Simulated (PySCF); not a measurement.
## Pa(67+): ionisation energy

Pa(67+) [Ar] 3d6 (5D) → Pa(68+) [Ar] 3d5 (6S), as a difference of total energies. Calculation: PySCF 2.14, in an uncontracted even-tempered set (17 s from 21 bohr⁻², ratio 2.5; 13 p from 27 bohr⁻², ratio 2.5; 7 d from 27 bohr⁻², ratio 2.5; 4 f from 100 bohr⁻², ratio 2.7; 3 g from 150 bohr⁻², ratio 2.7); scalar relativity by spin-free X2C-1e. Correlated levels: outer shells: [Ne] frozen; virtual orbitals above 40 to 60 times the deepest correlated orbital energy dropped. The calculations carry no spin-orbit coupling.

| method | ionisation energy (eV) |
| --- | --- |
| UHF | 7922.9 |
| LDA | 7924.0 |
| PBE | 7926.3 |
| PBE0 | 7926.0 |
| r2SCAN | 7926.8 |
| r2SCAN0 | 7926.4 |
| M06-L | 7925.8 |
| MP2 (outer shells) | 7924.2 |
| SCS-MP2 (outer shells) | 7924.5 |

Spin-orbit coupling is strong in these open shells (close to jj coupling). The scalar numbers leave it out and a first-order estimate fails, so it can dominate the gap to the real levels.

Breit and QED terms and the two-electron picture change are absent.

For comparison: 7870 ± 40 eV (theoretical estimate listed by NIST; NIST Atomic Spectra Database, ionization energies).
